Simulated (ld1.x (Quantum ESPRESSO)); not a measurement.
# Cutoff test, neptunium (Np), TM

| Item | Value |
| --- | --- |
| Element | Np |
| Generator | ld1.x (Quantum ESPRESSO) 7.5 |
| Type | norm-conserving Troullier–Martins (Kleinman–Bylander form) |
| Functional | PW91 |
| Relativity | scalar-relativistic |
| Frozen core | [Xe] 4f14 5d10 |
| Valence charge | 15 |
| Reference configuration | 5f4 6s2 6p6 6d1 7s0 7p0 (charge +2) |
| Partial waves | 6p (bound): rc 2.70 bohr; 6d (bound): rc 2.25 bohr; 5f (bound): rc 1.60 bohr; 6s (bound): rc 1.60 bohr |
| Local potential | the s channel |
| Core correction | a·sin(br)/r model core inside 0.95 bohr |

The pseudo-atom Hamiltonian at the reference potential is diagonalised in spherical Bessel functions j_l(qr) that vanish at 20 bohr, with q² up to the cutoff. All-electron valence levels (Ry): 6p -2.7429, 7p -0.7611, 6d -1.0558, 5f -1.2911, 6s -4.6571, 7s -1.1189.

Problem. How do the lowest levels (Ry) of each channel move with the cutoff, and are there ghosts?

Solution.

```json
{"cutoff (Ry)": "8", "p #1": "-2.7319", "p #2": "-0.7635", "d #1": "-1.0488", "f #1": "-0.3779", "s #1": "-4.0494", "s #2": "-1.0017", "s #3": "-0.4198", "Σ f·Δε (mRy)": "4941.7"}
{"cutoff (Ry)": "12", "p #1": "-2.7392", "p #2": "-0.7680", "d #1": "-1.0545", "f #1": "-0.3948", "s #1": "-4.3855", "s #2": "-1.0624", "s #3": "-0.4432", "Σ f·Δε (mRy)": "4152.1"}
{"cutoff (Ry)": "18", "p #1": "-2.7423", "p #2": "-0.7688", "d #1": "-1.0552", "f #1": "-0.4209", "s #1": "-4.5916", "s #2": "-1.1127", "s #3": "-0.4627", "Σ f·Δε (mRy)": "3616.4"}
{"cutoff (Ry)": "25", "p #1": "-2.7429", "p #2": "-0.7697", "d #1": "-1.0557", "f #1": "-0.4624", "s #1": "-4.6120", "s #2": "-1.1218", "s #3": "-0.4665", "Σ f·Δε (mRy)": "3405.7"}
{"cutoff (Ry)": "35", "p #1": "-2.7429", "p #2": "-0.7701", "d #1": "-1.0557", "f #1": "-0.5785", "s #1": "-4.6242", "s #2": "-1.1229", "s #3": "-0.4669", "Σ f·Δε (mRy)": "2916.5"}
{"cutoff (Ry)": "50", "p #1": "-2.7429", "p #2": "-0.7701", "d #1": "-1.0558", "f #1": "-0.9023", "s #1": "-4.6531", "s #2": "-1.1280", "s #3": "-0.4687", "Σ f·Δε (mRy)": "1563.6"}
{"cutoff (Ry)": "60", "p #1": "-2.7429", "p #2": "-0.7701", "d #1": "-1.0558", "f #1": "-1.0955", "s #1": "-4.6552", "s #2": "-1.1288", "s #3": "-0.4690", "Σ f·Δε (mRy)": "786.2"}
{"cutoff (Ry)": "80", "p #1": "-2.7429", "p #2": "-0.7702", "d #1": "-1.0558", "f #1": "-1.2683", "s #1": "-4.6558", "s #2": "-1.1289", "s #3": "-0.4690", "Σ f·Δε (mRy)": "93.8"}
{"cutoff (Ry)": "100", "p #1": "-2.7429", "p #2": "-0.7702", "d #1": "-1.0558", "f #1": "-1.2898", "s #1": "-4.6570", "s #2": "-1.1290", "s #3": "-0.4691", "Σ f·Δε (mRy)": "5.6"}
{"cutoff (Ry)": "120", "p #1": "-2.7429", "p #2": "-0.7702", "d #1": "-1.0558", "f #1": "-1.2910", "s #1": "-4.6571", "s #2": "-1.1291", "s #3": "-0.4691", "Σ f·Δε (mRy)": "0.6"}
{"cutoff (Ry)": "160", "p #1": "-2.7429", "p #2": "-0.7702", "d #1": "-1.0558", "f #1": "-1.2911", "s #1": "-4.6571", "s #2": "-1.1291", "s #3": "-0.4691", "Σ f·Δε (mRy)": "0.2"}
{"cutoff (Ry)": "400", "p #1": "-2.7429", "p #2": "-0.7702", "d #1": "-1.0558", "f #1": "-1.2911", "s #1": "-4.6571", "s #2": "-1.1291", "s #3": "-0.4691", "Σ f·Δε (mRy)": "0.0"}
```

Result: no extra level below or beside the all-electron valence levels (p, d, f, s tested); 10 mRy is reached at 100 Ry and 1 mRy at 120 Ry.

The run behind this needed 5.6 s of wall time on one thread (processor not recorded).
